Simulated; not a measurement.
`F[SiH](F)S[SiH2]Cl` + `C[NH][Al]([F])[Cl]` → `F[Si](F)(Cl)S[SiH2]Cl` + `C[NH][AlH][F]`  (redistribution)

Computed with an electronic-structure code on PBE0-D4/def2-TZVP structures; ΔE is electronic, products minus reactants. CBS: MP2 limit from def2 TZ/QZ plus the TZ coupled-cluster correction, frozen cores. One conformer a species, not always the lowest.

```csv
species,CCSD(T)/CBS(def2) energy (Eh)
`F[SiH](F)S[SiH2]Cl`,-1637.34667
`C[NH][Al]([F])[Cl]`,-896.93383
`F[Si](F)(Cl)S[SiH2]Cl`,-2096.58179
`C[NH][AlH][F]`,-437.67416
```

(1) Work out ΔE.

Largest T1 diagnostic among the species: 0.012.

## Answers

(1) ΔE = (-2096.58179) + (-437.67416) − (-1637.34667) − (-896.93383) = 0.02455 Eh = +0.67 eV.

The D4 term adds −0.08 eV with B3LYP and −0.04 eV with PBE0; it sums over pairs of atoms, weighted by their polarisabilities, and B3LYP, whose exchange is more repulsive, gets the larger term. In def2-TZVPP, CCSD(T) changes the Hartree–Fock value by −0.12 eV (the triples alone add −0.02 eV) and MP2 changes it by −0.13 eV.

B3LYP here is the variant with VWN-RPA as its local correlation; programs differ in this.

Wall times of runs on species here: PBE0-D4/def2-TZVP vibrational analysis (3 runs), 91 s to 2.8 min each. They ran on 2 to 4 threads of Arm Neoverse V2 (where recorded). Some shared hosts; development build.
